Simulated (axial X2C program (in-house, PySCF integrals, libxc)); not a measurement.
Spin–orbit effects along a row: molecules with H, PBE0

Computed with an axial X2C code built on PySCF integrals, spin-free (one-electron X2C) or two-component (2c: spin–orbit coupling with atomic mean-field Coulomb and Gaunt terms, which also bring small scalar terms), in Dyall basis sets with cores contracted in-house; open shells are unrestricted.

Basis sets: Bh dyall-v3z, Cn dyall-cv3z, Db dyall-cv3z, Ds dyall-cv3z, Fl dyall-cv3z, H dyall-v3z, Hs dyall-v3z, Lv dyall-cv3z, Mc dyall-cv3z, Mt dyall-cv3z, Nh dyall-cv3z, Rg dyall-cv3z, Sg dyall-cv3z.

```
molecule   spin-free state  Re (Å)  ωe (cm⁻¹)  De (eV)  2c state  Re 2c (Å)  ωe 2c (cm⁻¹)  De 2c (eV)
     DbH    M_S = 1, Λ = 0   1.783     1824.6     2.48     Ω = 2      1.805        1772.7        2.59
     SgH  M_S = 5/2, Λ = 0   1.751     1958.7     2.48   Ω = 1/2      1.731        1960.4        2.60
     BhH    M_S = 2, Λ = 0   1.681     2130.0     2.12     Ω = 2      1.686        2086.6        2.03
     HsH  M_S = 3/2, Λ = 1   1.621     2349.6     2.40   Ω = 5/2      1.649        2171.7        2.38
     MtH    M_S = 1, Λ = 0   1.571     2545.7     2.84     Ω = 4      1.601        2364.2        2.58
     DsH  M_S = 1/2, Λ = 2   1.543     2672.6     3.12   Ω = 5/2      1.553        2575.5        2.81
     RgH    M_S = 0, Λ = 0   1.521     2760.5     3.40     Ω = 0      1.529        2674.0        2.75
     CnH  M_S = 1/2, Λ = 0   1.814     1117.3     0.19   Ω = 1/2      1.649        1815.1        0.72
     NhH    M_S = 0, Λ = 0   1.999     1277.9     2.36     Ω = 0      1.763        1508.5        1.48
     FlH  M_S = 1/2, Λ = 1   1.946     1496.2     2.26   Ω = 1/2      2.077         807.0        0.19
     McH    M_S = 1, Λ = 0   1.897     1677.5     2.20     Ω = 0      2.072        1208.0        1.79
     LvH  M_S = 1/2, Λ = 1   1.849     1861.4     2.42   Ω = 3/2      2.015        1386.8        1.80
```

(1) Work out the shifts from the spin-free to the two-component result.

Each entry is the lowest single determinant of a limited PBE0 search at one distance. De goes to single-determinant-based atoms at the same level (for ions the charge split of lowest energy) and is withheld (n/a) where an atom does not fit its ground term or J level. Main or longest-lived isotopes. One determinant is a doubtful description, or other states lie close, for DbH, SgH, BhH, HsH, MtH, McH; these need not be ground states, and all values refer to the states named. Some open-shell Ω = 0 determinants are out of reach, so the Ω given for BhH need not be the lowest component. With several unpaired electrons the Ω given is that of one determinant, not necessarily of the lowest component. The functionals have no current term, which raises determinants with orbital currents. The lowest determinant changes configuration between the Hamiltonians for DbH, SgH, MtH, so two states are compared there.

Results:

(1) 

```csv
molecule,2c state,ΔRe (Å),Δωe (cm⁻¹),ΔDe (eV)
DbH,Ω = 2,other state,other state,n/a
SgH,Ω = 1/2,other state,other state,n/a
BhH,Ω = 2,0.005,-43.4,-0.09
HsH,Ω = 5/2,0.028,-177.9,-0.02
MtH,Ω = 4,other state,other state,n/a
DsH,Ω = 5/2,0.010,-97.1,-0.31
RgH,Ω = 0,0.008,-86.5,-0.65
CnH,Ω = 1/2,-0.165,697.8,0.53
NhH,Ω = 0,-0.236,230.6,-0.88
FlH,Ω = 1/2,0.131,-689.2,-2.07
McH,Ω = 0,0.175,-469.5,-0.41
LvH,Ω = 3/2,0.166,-474.6,-0.62
```

Shifts of one unit in the last digit are rounding.

Run times: 24 timed runs behind this (inputs of 2 atoms) needed 4.4 to 25 s of wall time each (median 9.8 s), on 1 to 2 threads of various Arm Neoverse and Intel Xeon processors (where recorded). Some hosts were shared with other jobs, which can slow a run.
